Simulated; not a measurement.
# Nudged elastic band run: CaB$_{16}$N$_{16}$

The input (input.yaml):

```yaml
crystal:
  lattice:
    - [10.04, 0.0, 0.0]
    - [-5.02, 8.694895, 0.0]
    - [0.0, 0.0, 11.0]
  atoms:
    - { symbol: B, position: [-5.752e-05, 0.00011318, 0.08754943] }
    - { symbol: "N", position: [0.16642951, 0.0831305, 0.0883134] }
    - { symbol: B, position: [-0.00016863, 0.24983378, 0.08870754] }
    - { symbol: "N", position: [0.16645177, 0.33313234, 0.08889415] }
    - { symbol: B, position: [-8.126e-05, 0.49966552, 0.08791362] }
    - { symbol: "N", position: [0.16643281, 0.58311479, 0.0884637] }
    - { symbol: B, position: [7.471e-05, 0.74989742, 0.08622228] }
    - { symbol: "N", position: [0.16646166, 0.83313466, 0.08746359] }
    - { symbol: B, position: [0.24982449, -0.00013647, 0.08818815] }
    - { symbol: "N", position: [0.41644166, 0.08314299, 0.08857221] }
    - { symbol: B, position: [0.24975974, 0.24982341, 0.08869538] }
    - { symbol: "N", position: [0.4164539, 0.33315501, 0.0883332] }
    - { symbol: B, position: [0.24974975, 0.49975258, 0.08872077] }
    - { symbol: "N", position: [0.41645457, 0.58311583, 0.08823152] }
    - { symbol: B, position: [0.24982397, 0.74976385, 0.08823278] }
    - { symbol: "N", position: [0.41644283, 0.83311053, 0.08848791] }
    - { symbol: B, position: [0.49978502, -0.00020065, 0.08852071] }
    - { symbol: "N", position: [0.66647384, 0.08314167, 0.08848206] }
    - { symbol: B, position: [0.49972034, 0.2497594, 0.08819648] }
    - { symbol: "N", position: [0.66644973, 0.33312284, 0.08746757] }
    - { symbol: B, position: [0.4994689, 0.49964071, 0.08756951] }
    - { symbol: "N", position: [0.66648105, 0.58315348, 0.08618859] }
    - { symbol: B, position: [0.49968938, 0.7497618, 0.08796257] }
    - { symbol: "N", position: [0.66644152, 0.83314274, 0.086966] }
    - { symbol: B, position: [0.74982309, -0.0001044, 0.08795032] }
    - { symbol: "N", position: [0.91646823, 0.08312981, 0.08820485] }
    - { symbol: B, position: [0.74982104, 0.24975983, 0.08822874] }
    - { symbol: "N", position: [0.91646935, 0.33315138, 0.08845671] }
    - { symbol: B, position: [0.74968888, 0.49950872, 0.08621882] }
    - { symbol: "N", position: [0.91643559, 0.58314816, 0.08660936] }
    - { symbol: B, position: [0.74963237, 0.74995688, 0.0856872] }
    - { symbol: "N", position: [0.91643065, 0.83310346, 0.08617929] }
    - { symbol: Ca, position: [0.82115396, 0.67694045, 0.40466729] }
basis:
  ecutwfc: 420.0
kpoints:
  mp_grid: { grid: [2, 2, 1] }
hamiltonian:
  xc: pbe
  dispersion: d3bj
scf:
  occupations: { method: gaussian, width: 0.05 }
  lower_state_search: "off"
neb:
  images: 3
  f_tol: 0.05
  initial_path: linear
  max_iterations: 80
  final_atoms:
    - { symbol: B, position: [-0.00017691, -0.0001044, 0.08795032] }
    - { symbol: "N", position: [0.16646823, 0.08312981, 0.08820485] }
    - { symbol: B, position: [-0.00017896, 0.24975983, 0.08822874] }
    - { symbol: "N", position: [0.16646935, 0.33315138, 0.08845671] }
    - { symbol: B, position: [-0.00031112, 0.49950872, 0.08621882] }
    - { symbol: "N", position: [0.16643559, 0.58314816, 0.08660936] }
    - { symbol: B, position: [-0.00036763, 0.74995688, 0.0856872] }
    - { symbol: "N", position: [0.16643065, 0.83310346, 0.08617929] }
    - { symbol: B, position: [0.24994248, 0.00011318, 0.08754943] }
    - { symbol: "N", position: [0.41642951, 0.0831305, 0.0883134] }
    - { symbol: B, position: [0.24983137, 0.24983378, 0.08870754] }
    - { symbol: "N", position: [0.41645177, 0.33313234, 0.08889415] }
    - { symbol: B, position: [0.24991874, 0.49966552, 0.08791362] }
    - { symbol: "N", position: [0.41643281, 0.58311479, 0.0884637] }
    - { symbol: B, position: [0.25007471, 0.74989742, 0.08622228] }
    - { symbol: "N", position: [0.41646166, 0.83313466, 0.08746359] }
    - { symbol: B, position: [0.49982449, -0.00013647, 0.08818815] }
    - { symbol: "N", position: [0.66644166, 0.08314299, 0.08857221] }
    - { symbol: B, position: [0.49975974, 0.24982341, 0.08869538] }
    - { symbol: "N", position: [0.6664539, 0.33315501, 0.0883332] }
    - { symbol: B, position: [0.49974975, 0.49975258, 0.08872077] }
    - { symbol: "N", position: [0.66645457, 0.58311583, 0.08823152] }
    - { symbol: B, position: [0.49982397, 0.74976385, 0.08823278] }
    - { symbol: "N", position: [0.66644283, 0.83311053, 0.08848791] }
    - { symbol: B, position: [0.74978502, -0.00020065, 0.08852071] }
    - { symbol: "N", position: [0.91647384, 0.08314167, 0.08848206] }
    - { symbol: B, position: [0.74972034, 0.2497594, 0.08819648] }
    - { symbol: "N", position: [0.91644973, 0.33312284, 0.08746757] }
    - { symbol: B, position: [0.7494689, 0.49964071, 0.08756951] }
    - { symbol: "N", position: [0.91648105, 0.58315348, 0.08618859] }
    - { symbol: B, position: [0.74968938, 0.7497618, 0.08796257] }
    - { symbol: "N", position: [0.91644152, 0.83314274, 0.086966] }
    - { symbol: Ca, position: [1.07115396, 0.67694045, 0.40466729] }
  order_check: true
```

Command:

```bash
$ dft run input.yaml --threads 2 --pin off --max-ram 5120MiB --backend cpu --events-out ev --progress --plain --runs-dir out
```

Output, in part (warnings, iteration lines):

```
NEB end point (image 0): max|allowed force component| = 5.475e-3 eV/Å (the criterion of neb.relax_end_points is 1.000e-2)
NEB end point (image 4): max|allowed force component| = 5.476e-3 eV/Å (the criterion of neb.relax_end_points is 1.000e-2)
NEB iter   1: max|band force component| = 9.705e-2 eV/Å  barrier→ = 0.0038 eV  barrier← = 0.0038 eV  CI = image 2  Δτ_max = 0.0161 Å  (45 SCF iters)
NEB iter   2: max|band force component| = 4.191e-2 eV/Å  barrier→ = 0.0030 eV  barrier← = 0.0030 eV  CI = image 2  CI's point: of a kind that is not told: the force calls were inconclusive, a negative curvature could not be distinguished from the path's own, the only one lies far off the path, or fixed occupations may fill a level only in part  Δτ_max = 0.0000 Å  (264 SCF iters)
```

It converged. The top lies less than 8 meV above the higher end, about what the thresholds resolve: the motion is nearly free. By the program's own check the climbing image is of a kind that is not told: the force calls were inconclusive, a negative curvature could not be distinguished from the path's own, the only one lies far off the path, or fixed occupations may fill a level only in part (lowest curvatures found: -0.01 and 0.04 eV/Å²). Limits of this set-up: slab without dipole correction.

Final band:

| image | path coordinate (Å) | energy (eV) |
| --- | --- | --- |
| 0 | 0.00 | 0.000 |
| 1 | 0.62 | 0.001 |
| 2 | 1.25 | 0.003 |
| 3 | 1.86 | 0.002 |
| 4 | 2.47 | 0.000 |

The run took 3 min on 2 threads of AMD EPYC 9R45 96-Core Processor (Zen 5), with other jobs on the host, peak memory 2.6 GiB.
